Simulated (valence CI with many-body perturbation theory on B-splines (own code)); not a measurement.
The numbers below are computed, except where a source is named.
## Th L: magnetic and hyperfine properties of the levels

Level of theory: valence CI with perturbative core correlation (CI+MBPT): five valence electrons over a frozen Dirac-Fock core [Kr], radial functions for each j: 7 s, 7 p, 8 d, 6 f, 4 g, 1 h, with the one-electron correlation potential Σ1 (screened to all orders), the two-electron term Σ2, the three-electron term Σ3, Breit, model QED; selected single and double excitations, second order for the rest (own B-spline code, finite nucleus).

No measured spectrum was set against this ion. As an estimate, large intervals hold to a few tenths of a per cent, small ones and those within an open d or f shell to about a per cent. The list stops below the first excitations out of the core. Only levels of the ground parity were solved; by the run's estimate the other parity begins above the list, which can be wrong where configurations are misplaced.

A/g_I is the dipole constant over the nuclear g factor μ/I (μ in nuclear magnetons, uniformly magnetised nucleus), B/Q the quadrupole constant per barn. Both hold the static response of the core; the bare values leave it out. Large factors of s and p1/2 electrons are usually good to 5 to 10 %; those of open d and f shells near neutrality can be off by tens of per cent, and small factors of p3/2, d and f electrons come from cancelling terms and can be off by a factor of two or in sign, in half-filled shells by more. B is blank for J = 1/2, where it vanishes, and for nearly pure S terms. Energies count from the lowest level.

Levels are named by their leading jj configuration (3d3/2^4 stands for four electrons in 3d with j = 3/2), which in mixed levels can hold well under half, so a name can repeat and another be missing. Letters in brackets count levels of one name in rising energy.

```csv
Level,E (cm⁻¹),g,A/g_I (MHz),A/g_I bare,B/Q (MHz/b),B/Q bare
(4d3/2^4 4d5/2) J=5/2,0,1.251,20300,21300,43500,41900
(4d3/2^3 4d5/2^2) J=5/2 [a],355260,1.330,10900,12300,14400,13800
(4d3/2^3 4d5/2^2) J=7/2 [a],402920,1.170,23500,24100,50600,48900
(4d3/2^3 4d5/2^2) J=3/2 [a],409810,1.132,31500,31900,38800,37500
(4d3/2^3 4d5/2^2) J=11/2,412980,1.096,31800,32000,-5010,-5190
(4d3/2^3 4d5/2^2) J=9/2,432910,1.132,28000,28400,48300,46600
(4d3/2^3 4d5/2^2) J=5/2 [b],447970,1.125,29200,29600,-4210,-4010
(4d3/2^3 4d5/2^2) J=1/2,464390,1.740,-19500,-16000,,
(4d3/2^3 4d5/2^2) J=7/2 [b],464700,1.063,35300,35300,-56200,-54300
(4d3/2^3 4d5/2^2) J=3/2 [b],538880,0.804,56700,55400,-52900,-51200
(4d3/2^2 4d5/2^3) J=5/2 [a],752880,1.334,6870,8200,2120,2070
(4d3/2^2 4d5/2^3) J=7/2 [a],790560,1.212,20100,20800,-1400,-1360
(4d3/2^2 4d5/2^3) J=11/2,796550,1.095,30800,31000,565,568
(4d3/2^2 4d5/2^3) J=9/2 [a],802620,1.144,26300,26700,-3500,-3400
(4d3/2^2 4d5/2^3) J=1/2 [a],818610,0.428,94700,91600,,
(4d3/2^2 4d5/2^3) J=13/2,821250,1.070,33400,33500,-16.6,3.79
(4d3/2^2 4d5/2^3) J=3/2 [a],827260,1.163,25400,25900,468,420
(4d3/2^2 4d5/2^3) J=5/2 [b],830550,1.020,37900,37600,-3650,-3490
(4d3/2^2 4d5/2^3) J=9/2 [b],855930,1.105,30100,30300,867,842
(4d3/2^2 4d5/2^3) J=7/2 [b],864240,0.985,41400,41100,-1770,-1710
(4d3/2^2 4d5/2^3) J=5/2 [c],870070,1.053,34800,34700,3130,2980
(4d3/2^2 4d5/2^3) J=3/2 [b],870710,0.865,52100,51100,3240,3190
(4d3/2^2 4d5/2^3) J=1/2 [b],896320,1.745,-27400,-24000,,
(4d3/2^2 4d5/2^3) J=7/2 [c],900080,1.031,37300,37200,1600,1540
(4d3/2^2 4d5/2^3) J=9/2 [c],934790,1.104,30200,30400,10400,10100
(4d3/2^2 4d5/2^3) J=3/2 [c],990900,1.182,23400,24000,-8730,-8480
(4d3/2^2 4d5/2^3) J=5/2 [d],1010600,1.179,23300,23900,7740,7520
(4d3/2 4d5/2^4) J=5/2 [a],1196800,1.256,13000,13900,-17400,-16600
(4d3/2 4d5/2^4) J=7/2 [a],1236200,1.183,22900,23500,-55100,-53300
(4d3/2 4d5/2^4) J=3/2 [a],1246400,1.017,34300,34000,-40100,-38700
(4d3/2 4d5/2^4) J=11/2,1246900,1.075,32300,32400,4690,4910
(4d3/2 4d5/2^4) J=9/2,1271400,1.118,28400,28700,-55900,-54000
(4d3/2 4d5/2^4) J=5/2 [b],1289100,1.110,29100,29300,8910,8590
(4d3/2 4d5/2^4) J=7/2 [b],1302600,1.023,36600,36400,62300,60300
(4d3/2 4d5/2^4) J=1/2,1325600,1.396,-12200,-10700,,
(4d3/2 4d5/2^4) J=3/2 [b],1394700,0.853,55700,54600,59300,57400
```

**Question.** Take the isotope of mass number 229, with I = 5/2, μ = 0.46 μN and Q = 3.11 b. What is the hyperfine structure of (4d3/2^3 4d5/2^2) J=11/2?

**Answer.** From the table A = 5850 MHz, B = -15600 MHz. Shifts from the centre of gravity in MHz: F = 3: -102000, F = 4: -73400, F = 5: -40100, F = 6: -2920, F = 7: 36500, F = 8: 76500.

The calculation behind this needed 4 min on one thread of Arm Neoverse V1. The host was shared with other jobs, which can slow a run.
